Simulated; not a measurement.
Fm4+, 96 electrons, occupied as [Rn] 5f10.

Method: Dirac Kohn-Sham, PBE, spin-unpolarised, spherical densities, point nucleus; open shells fill j = l - 1/2 first; computed with a radial shooting solver on a logarithmic mesh with Libxc functionals.

Energy parts (hartree):
part                       energy
total                 -34920.0624
kinetic                45296.5495
electron-nucleus      -92347.9813
Hartree                12691.2979
exchange-correlation    -559.9285

Orbitals (lengths in bohr, moments of r in powers of bohr; <r^-3> diverges for s and p1/2):
orbital  occ.  eigenvalue (hartree)  <r^-3>      <r^2>   <1/r>      <r>
1s1/2       2             -5241.010       -  0.0002039   145.0  0.01196
2s1/2       2             -1012.577       -   0.002964   37.36  0.04936
2p1/2       2             -978.3251       -   0.002003   37.16  0.03949
2p3/2       4             -763.1111   48050   0.003160   25.12  0.05089
3s1/2       2             -263.4479       -    0.01928   13.41   0.1292
3p1/2       2             -248.0083       -    0.01718   13.27   0.1208
3p3/2       4             -197.3323   12370    0.02321   10.07   0.1412
3d3/2       4             -173.9792    2220    0.01723   9.976   0.1211
3d5/2       6             -164.2642    1619    0.01880   9.396   0.1270
4s1/2       2             -71.52104       -    0.08791   5.744   0.2787
4p1/2       2             -64.42304       -    0.08685   5.619   0.2759
4p3/2       4             -50.66449    3419     0.1126   4.524   0.3147
4d3/2       4             -39.72488   586.5     0.1096   4.351   0.3084
4d5/2       6             -37.28776   414.9     0.1173   4.147   0.3195
4f5/2       6             -22.87427   107.6     0.1061   3.909   0.3022
4f7/2       8             -22.19733   99.50     0.1097   3.832   0.3075
5s1/2       2             -17.77015       -     0.3590   2.605   0.5665
5p1/2       2             -14.85378       -     0.3829   2.488   0.5838
5p3/2       4             -11.28528   881.8     0.4962   2.070   0.6648
5d3/2       4              -7.07732   130.2     0.5973   1.853   0.7254
5d5/2       6              -6.54778   90.34     0.6430   1.772   0.7526
5f5/2       6              -1.91598   13.44      1.227   1.297    1.015
5f7/2       4              -1.83531   12.11      1.293   1.264    1.041
6s1/2       2              -3.84811       -      1.672   1.106    1.225
6p1/2       2              -2.94931       -      2.025  0.9929    1.345
6p3/2       4              -2.33313   145.1      2.756  0.8228    1.570
6d3/2       0              -1.32420   13.43      4.808  0.6120    2.064
6d5/2       0              -1.27037   9.190      5.190  0.5860    2.146
7s1/2       0              -1.25686       -      8.174  0.4718    2.718

The highest occupied level is 5f7/2 at -49.941 eV. The density falls to 0.001 e/bohr^3 at r = 3.18 bohr. Summed over all electrons, <r^2> = 44.49 bohr^2, which gives a Langevin (diamagnetic) susceptibility term of -35.2 x 10^-6 cm^3/mol.

Time and hardware: the run behind this took 0.22 s on one thread (processor not recorded).
